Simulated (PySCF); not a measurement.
C4H4FN3O.
Numbering: `[CH3:1][C:2](=[O:3])[n:4]1[n:5][n:6][cH:7][c:8]1[F:9]`

Definitions: NICS(0) = −σiso at the ring centroid; NICS(1) = −σiso and NICS(1)zz = −σzz at ±1 Å along the ring normal z. Level: GIAO PBE0/pcSseg-1 (PySCF, non-relativistic, gas phase) on the GFN2-xTB geometry, one conformer.

Ring bond lengths (Å), with Mayer bond orders in brackets: N4–N5 1.350 (1.07), N5–N6 1.262 (1.55), N6–C7 1.354 (1.27), C7–C8 1.369 (1.50), C8–N4 1.370 (1.09).

**Question.** Give the NICS values of each ring in ppm.

**Answer.** 
```csv
ring,type,NICS(0),"NICS(1), two faces","NICS(1)zz, two faces",rms pucker (Å),"centre to ring atoms, mean (Å)"
N4–N5–N6–C7–C8,5-membered ring with 3 N; formal bonds all aromatic,-11.1,-11.1 / -11.1,-25.6 / -25.6,0.00,1.14
```

**Question.** What do they say, and how far can they be read as aromaticity?

**Answer.** 
- N4–N5–N6–C7–C8: mean NICS(1)zz -25.6 ppm, shielded, aromatic by this magnetic criterion (flat ring, no four-coordinate atom).

**Question.** What does the geometric index give? HOMA = 1 − mean of α(R − Ropt)² over the ring bonds, with Krygowski's 1993 parameters (CC: Ropt 1.388 Å, α 257.7 Å⁻²; CN: Ropt 1.334 Å, α 93.52 Å⁻²; NN: Ropt 1.309 Å, α 130.33 Å⁻²).

**Answer.** 
- N4–N5–N6–C7–C8: HOMA 0.85; the largest term is that of N5–N6, α(R − Ropt)² = 0.28. The geometric and the magnetic index point the same way.

**Question.** At the second NICS(1) probe listed for ring N4–N5–N6–C7–C8, 1 Å off the ring, what do the in-plane components average?

**Answer.** The isotropic value is a third of the trace: (3 × -11.1 − (-25.6))/2 = -3.8 ppm.

**Question.** List the ring angles and the Hirshfeld charges of the ring atoms.

**Answer.** 
- N4–N5–N6–C7–C8: N4 107.5° (+0.015 e), N5 109.5° (-0.056 e), N6 110.3° (-0.116 e), C7 106.9° (-0.052 e), C8 105.8° (+0.129 e); sum 540.0° against 540° for a flat convex ring.

**Question.** How shielded are the nuclei of the rings and their hydrogens (means over atoms taken as equivalent)?

**Answer.** 
| atoms | environment | σ isotropic (ppm) | principal values of the symmetric part, first atom (ppm) |
| --- | --- | --- | --- |
| N4 | pyrrole-type nitrogen | -16.7 | -100.4, -56.5, 106.7 |
| N5 | pyridine-type nitrogen | -118.3 | -375.6, -86.5, 107.3 |
| N6 | pyridine-type nitrogen | -133.6 | -424.3, -181.2, 204.8 |
| C7 | aromatic CH next to a ring nitrogen | 67.2 | 7.4, 62.8, 131.3 |
| C8 | aromatic C–F carbon | 19.1 | -38.9, 30.1, 66.0 |
| H on C7 | aromatic hydrogen | 24.35 | 22.2, 23.9, 27.0 |

Shape of the structure used: `[CH3:1][C:2](=[O:3])[n:4]1[n:5][n:6][cH:7][c:8]1[F:9]`: C1–C2–N4–N5 0°.

The PBE0/pcSseg-1 NMR shielding run behind this (13 atoms in its input) took 22 s on one thread of Arm Neoverse V2, with a peak memory of 0.76 GiB. The host was shared with other jobs, which can slow a run.
